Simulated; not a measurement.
All-electron atom: Ne4+ in [He] 2s2 2p1 3d1 (not the ground configuration). All-electron calculation, scalar-relativistic Kohn-Sham, MS2 meta-GGA, spin-polarised, spherical densities, finite nucleus; open shells are filled with parallel spins first; meta-GGA in the generalised Kohn-Sham scheme; Fermi nuclear charge, rms radius 3.0055 fm. Program: a radial shooting solver on a logarithmic mesh with Libxc functionals.

Radial electron density D(r) = 4 pi r^2 rho(r):

```
   r/bohr * D(r) (the largest magnitude, 11, reaches the edge; | marks zero)
  0.01397 |     *
  0.01562 |      *
  0.01747 |        *
   0.0197 |          *
  0.02204 |            *
  0.02465 |              *
  0.02757 |                 *
  0.03108 |                    *
  0.03477 |                       *
  0.03889 |                           *
  0.04349 |                               *
  0.04865 |                                   *
  0.05485 |                                        *
  0.06135 |                                            *
  0.06862 |                                               *
  0.07676 |                                                  *
  0.08654 |                                                     *
   0.0968 |                                                      *
   0.1083 |                                                      *
   0.1211 |                                                    *
   0.1355 |                                                 *
   0.1527 |                                             *
   0.1708 |                                       *
   0.1911 |                                  *
   0.2137 |                            *
    0.241 |                      *
   0.2695 |                  *
   0.3015 |                *
   0.3372 |               *
   0.3771 |                *
   0.4252 |                 *
   0.4756 |                   *
    0.532 |                     *
    0.595 |                     *
   0.6709 |                     *
   0.7504 |                   *
   0.8394 |                *
   0.9388 |            *
     1.05 |         *
    1.184 |      *
    1.324 |    *
    1.481 |   *
    1.657 |  *
    1.868 |  *
    2.089 | *
    2.337 | *
    2.614 |*
    2.924 |*
    3.297 *
    3.687 *
    4.124 *
    4.613 *
    5.201 *
    5.818 *
```

D(r) has 2 maxima, at r = 0.101, 0.595 bohr, and minima at 0.340 bohr, inside which lie 2.15 electrons.

The calculation behind this took 0.1 s of wall time on one thread (processor not recorded).
